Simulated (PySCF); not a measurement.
Computed with ωB97X-D3(BJ)/def2-TZVP // B3LYP-D3(BJ)/def2-SVP in PySCF. Gas-phase values, no solvent. One relaxed conformer stands for a flexible species; it need not be the lowest. Delta-SCF ions had no search for a lower state. Excitations are Tamm–Dancoff values on a coarser integration grid. The basis has no diffuse functions, so Rydberg states are missing or too high.

Reference species (SMILES): `[CH3][In]([CH3])[CH3]` (neutral, multiplicity 1).

```json
{
 "HOMO–LUMO gap": "10.11 eV",
 "T1 excitation (TDA)": "4.79 eV",
 "vertical ionisation energy (Delta-SCF)": "9.13 eV"
}
```

Changed species: `C[N](C)[In]([N](C)C)[N](C)C` (3 of 3 CH3 replaced by N(CH3)2; the reference has 0 of 3 CH3 replaced by N(CH3)2).

### Question
Give the shifts of the HOMO–LUMO gap, T1 excitation (TDA) and vertical ionisation energy (Delta-SCF).

### Answer
the HOMO–LUMO gap falls by 1.08 eV, to 9.03 eV; the T1 excitation (TDA) decreases by 1.02 eV, to 3.77 eV; the vertical ionisation energy (Delta-SCF) falls by 1.57 eV, to 7.56 eV.
